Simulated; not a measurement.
Cm15+, configuration [Hg] 5f1 (the NIST ground configuration).

Method: Dirac Kohn-Sham, PBE, spin-unpolarised, spherical densities, point nucleus; open shells are shared between the two j in proportion to 2j + 1; computed with a radial shooting solver on a logarithmic mesh with Libxc functionals.

Energy parts (eV):
total: -851837.06
kinetic: 1073301.26
electron-nucleus: -2203735.54
Hartree: 292421.08
exchange-correlation: -13823.85

Orbitals (lengths in bohr, moments of r in powers of bohr; <r^-3> diverges for s and p1/2):
orbital      occ.  eigenvalue (eV)  <r^-3>       <r^4>
1s1/2           2        -128919.8       -   1.549e-07
2s1/2           2        -24698.94       -  0.00002057
2p1/2           2        -23847.56       -  0.00001163
2p3/2           4        -19103.00   41290  0.00002369
3s1/2           2        -6528.347       -   0.0007306
3p1/2           2        -6143.385       -   0.0006157
3p3/2           4        -5037.557   10440    0.001032
3d3/2           4        -4442.497    1865   0.0006457
3d5/2           6        -4224.038    1399   0.0007464
4s1/2           2        -1908.882       -     0.01446
4p1/2           2        -1733.659       -     0.01458
4p3/2           4        -1438.419    2828     0.02312
4d3/2           4        -1164.005   479.3     0.02358
4d5/2           6        -1110.504   349.3     0.02669
4f5/2           6        -749.6124   88.81     0.02607
4f7/2           8        -735.1107   82.65     0.02764
5s1/2           2        -638.9347       -      0.2353
5p1/2           2        -568.0382       -      0.2721
5p3/2           4        -491.7518   735.8      0.4176
5d3/2           4        -386.5202   110.3      0.5929
5d5/2           6        -374.3584   80.11      0.6616
5f5/2    0.428571        -252.9282   15.13       1.372
5f7/2    0.571429        -250.5082   14.11       1.432
6s1/2           2        -285.5126       -       2.974

The highest occupied level is 5f7/2 at -250.51 eV. Summed over all electrons, <r^2> = 18.82 bohr^2, which gives a Langevin (diamagnetic) susceptibility term of -14.9 x 10^-6 cm^3/mol. For comparison, the ionisation energy in NIST's Atomic Spectra Database is 272 eV (theoretical). In exact Kohn-Sham theory the highest level is minus the ionisation energy, but local and semilocal functionals leave it too shallow, through self-interaction and a potential that decays too fast; potentials with the right tail come closer.

Beside tabulated values, note that spin-unpolarised runs miss the spin-polarisation part of the exchange energy of open shells.

The calculation behind this took 0.16 s of wall time on one thread (processor not recorded).
